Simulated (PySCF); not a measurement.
Isomers of C2H8O2Si.

All values: PBE0/6-31G (PySCF) at PBE0-D3(BJ)/def2-SVP geometries, gas phase, one conformer each.

Problem. Rank by the lowest Hirshfeld charge on any atom, lowest value first.
A. `[CH3:1][O:2][Si@@H:3]([CH3:4])[OH:5]` with C1–O2–Si3–C4 76°, O2–Si3–O5–H 52°
B. `[CH3:1][O:2][CH2:3][O:4][SiH3:5]` with C1–O2–C3–O4 -71°, O2–C3–O4–Si5 -52°
C. `[CH3:1][CH2:2][SiH:3]([OH:4])[OH:5]` with C1–C2–Si3–O4 58°, C2–Si3–O4–H 103°, C2–Si3–O5–H 164°

Solution. C (-0.345 e), A (-0.331 e), B (-0.274 e).

Problem. Rank by LUMO energy, lowest first.
A. `[CH3:1][O:2][CH2:3][O:4][SiH3:5]` with C1–O2–C3–O4 -71°, O2–C3–O4–Si5 -52°
B. `[CH3:1][Si:2]([CH3:3])([OH:4])[OH:5]` with C1–Si2–O4–H -13°, C1–Si2–O5–H -83°
C. `[CH3:1][CH2:2][SiH:3]([OH:4])[OH:5]` with C1–C2–Si3–O4 58°, C2–Si3–O4–H 103°, C2–Si3–O5–H 164°

Solution. A (0.76 eV), C (1.27 eV), B (1.40 eV).

Problem. Rank by the highest Hirshfeld charge on any atom, lowest value first.
A. `[CH3:1][O:2][Si@@H:3]([CH3:4])[OH:5]` with C1–O2–Si3–C4 76°, O2–Si3–O5–H 52°
B. `[CH3:1][O:2][CH2:3][O:4][SiH3:5]` with C1–O2–C3–O4 -71°, O2–C3–O4–Si5 -52°
C. `[CH3:1][Si:2]([CH3:3])([OH:4])[OH:5]` with C1–Si2–O4–H -13°, C1–Si2–O5–H -83°

Solution. B (+0.366 e), A (+0.466 e), C (+0.482 e).

All values together:

```tsv
SMILES	μ (D)	HOMO (eV)	LUMO (eV)	lowest IAO charge (e)	highest IAO charge (e)	lowest Hirshfeld charge (e)	highest Hirshfeld charge (e)
CC[SiH](O)O	2.45	-7.94	1.27	-0.764 (O)	+1.169 (Si)	-0.345 (O)	+0.462 (Si)
C[Si](C)(O)O	3.02	-7.94	1.40	-0.767 (C/O)	+1.326 (Si)	-0.349 (O)	+0.482 (Si)
CO[Si@@H](C)O	2.20	-7.70	1.42	-0.750 (C)	+1.188 (Si)	-0.331 (O)	+0.466 (Si)
COCO[SiH3]	0.72	-7.87	0.76	-0.599 (O)	+0.671 (Si)	-0.274 (O)	+0.366 (Si)
```

Conformers: `[CH3:1][CH2:2][SiH:3]([OH:4])[OH:5]` with C1–C2–Si3–O4 58°, C2–Si3–O4–H 103°, C2–Si3–O5–H 164°; `[CH3:1][Si:2]([CH3:3])([OH:4])[OH:5]` with C1–Si2–O4–H -13°, C1–Si2–O5–H -83°; `[CH3:1][O:2][Si@@H:3]([CH3:4])[OH:5]` with C1–O2–Si3–C4 76°, O2–Si3–O5–H 52°; `[CH3:1][O:2][CH2:3][O:4][SiH3:5]` with C1–O2–C3–O4 -71°, O2–C3–O4–Si5 -52°.

Time and hardware: 4 timed runs behind this (PBE0/6-31G NMR shielding; inputs of 13 atoms) needed 4.6 to 5.6 s of wall time each, on one thread of Arm Neoverse V1 or Arm Neoverse V2 (where recorded). Some hosts were shared, so the times are rough.
